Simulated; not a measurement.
Calculated with an electronic-structure code (gas phase, PBE0-D4/def2-TZVP geometries, no zero-point term in ΔE). CCSD(T)/CBS is the MP2 limit (def2-TZVPP, def2-QZVPP) plus CCSD(T) − MP2 in def2-TZVPP, frozen cores. DFT in def2-TZVPP. One conformer a species, not always the lowest.

Reaction (ligand exchange at the Al–O bond): `[AlH2][O][SiH2][AlH2]` + `NC(O)=S` → `NC(=S)[O][AlH2]` + `O[SiH2][AlH2]`

| species | B2PLYP energy (Eh) |
| --- | --- |
| `[AlH2][O][SiH2][AlH2]` | -852.89142 |
| `NC(O)=S` | -567.93130 |
| `NC(=S)[O][AlH2]` | -810.87653 |
| `O[SiH2][AlH2]` | -609.92541 |

(1) Work out ΔE.

Largest T1 diagnostic among the species: 0.017.

Results:

(1) ΔE = (-810.87653) + (-609.92541) − (-852.89142) − (-567.93130) = 0.02078 Eh = +54.6 kJ/mol. CCSD(T)/CBS gives +52.3 kJ/mol.

In def2-TZVPP, CCSD(T) changes the Hartree–Fock value by −5.9 kJ/mol (the triples alone add −1.2 kJ/mol) and MP2 changes it by −5.1 kJ/mol.

Wall times of runs on species here: PBE0-D4/def2-TZVP vibrational analysis (3 runs), 78 s to 2.8 min each. They ran on 2 threads of various Arm Neoverse processors. Shared hosts; development build.
